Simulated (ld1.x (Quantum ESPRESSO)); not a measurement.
helium: RRKJ pseudisation with BLYP, scalar-relativistic reference atom.

* Element: helium (He)
* Generator: ld1.x (Quantum ESPRESSO) 7.5
* Type: norm-conserving RRKJ (Kleinman–Bylander form)
* Functional: BLYP
* Relativity: scalar-relativistic
* Frozen core: none
* Valence charge: 2
* Reference configuration: 1s2
* Partial waves: 2p channel at -0.1 Ry: rc 0.50 bohr; 1s (bound): rc 0.50 bohr
* Local potential: the s channel
* Core correction: none
* rho0: 0.005

All-electron outer shells of the reference configuration (BLYP, scalar-relativistic, ld1.x):

```json
{"shell": "1s", "level (eV)": "-15.92", "outermost node (bohr)": "–", "outermost maximum (bohr)": "0.56"}
```

Task: Estimate the cutoffs (Ry, on a coarse ladder) from which the occupation-weighted sum of valence levels, in a spherical-Bessel basis at the reference potential, stays within 10 and 1 mRy of its value at 400 Ry.

Result: 180 Ry and 230 Ry.

Task: Does the potential have ghost states?

Result: No extra level below or beside the all-electron valence levels (p, s tested).

Task: Tests: 1s1; 1s1.5. Which has the largest error in its energy relative to the reference configuration, and how large is it?

Result: 1s1, with +2.0 meV (all-electron minus pseudo) on +27.16 eV.

The calculation behind this took 0.33 s of wall time on one thread (processor not recorded).
